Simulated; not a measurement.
Reactions of BrGaH₂ (`[GaH2][Br]`).

Calculated with an electronic-structure code (gas phase, PBE0-D4/def2-TZVP geometries, no zero-point term in ΔE). CBS: MP2 limit from def2 TZ/QZ plus the TZ coupled-cluster correction, frozen cores. This one scheme is used for every species. Functionals use def2-TZVPP. Elements past krypton have def2 core potentials. For Br, Ga, In, Se, Sn outer-core shells are correlated without core-valence functions, which leaves a few kJ/mol of doubt a bond. Scalar relativity is left out up to krypton. One conformer a species, not always the lowest.

```json
{"reaction": "`[GaH2][Br]` + `C=[C]([SiH3])[InH2]` → `C=[C]([GaH2])[InH2]` + `[SiH3]Br`", "ωB97X-V (eV)": "0.61", "CCSD/CBS(def2) (eV)": "0.56"}
{"reaction": "`[GaH2][Br]` + `CN[SiH3]` → `C[NH][GaH2]` + `[SiH3]Br`", "ωB97X-V (eV)": "0.42", "CCSD/CBS(def2) (eV)": "0.37"}
{"reaction": "`[GaH2][Br]` + difluoromethane → `F[CH](F)[GaH2]` + HBr", "ωB97X-V (eV)": "1.88", "CCSD/CBS(def2) (eV)": "1.92"}
{"reaction": "`[GaH2][Br]` + `O=C([SeH])O[SiH3]` → `[SiH3][O][GaH][Br]` + `O=C[SeH]`", "ωB97X-V (eV)": "-0.65", "CCSD/CBS(def2) (eV)": "-0.80"}
{"reaction": "`[GaH2][Br]` + `CCN` → `CC[NH][GaH2]` + HBr", "ωB97X-V (eV)": "0.89", "CCSD/CBS(def2) (eV)": "0.86"}
{"reaction": "`[GaH2][Br]` + `[OH][SnH]([OH])[OH]` → `[OH][GaH][Br]` + `[OH][SnH2][OH]`", "ωB97X-V (eV)": "-0.36", "CCSD/CBS(def2) (eV)": "-0.34"}
{"reaction": "`[GaH2][Br]` + HCl → `[Cl][GaH2]` + HBr", "ωB97X-V (eV)": "0.09", "CCSD/CBS(def2) (eV)": "0.12"}
{"reaction": "`[GaH2][Br]` + `N=CO` → `O/C=[N]/[GaH2]` + HBr", "ωB97X-V (eV)": "1.09", "CCSD/CBS(def2) (eV)": "1.09"}
```

Task: Give the CCSD(T)/CBS values in the same order. (Estimate.)

Result: the program gave: 0.55, 0.34, 1.90, -0.80, 0.81, -0.34, 0.12, 1.05 eV.

Largest T1 diagnostic: 0.016, for `O/C=[N]/[GaH2]`.

Wall times of runs on species here (2 to 12 atoms): PBE0-D4/def2-TZVPP single point (21 runs), 0.2 to 7.5 s each; wB97X-V/def2-TZVPP single point (21 runs), 0.6 to 19 s each; PBE0-D4/def2-TZVP relaxation (21 runs), 0.65 s to 2.7 min each; CCSD(T)/def2-TZVPP single point (21 runs), 0.25 s to 7.8 min each; PBE0-D4/def2-TZVP vibrational analysis (20 runs), 1.5 s to 6.4 min each. They ran on 2 to 4 threads of various AMD EPYC, Arm Neoverse and Intel Xeon processors (where recorded). Some hosts were shared with other jobs. The program was a development build.
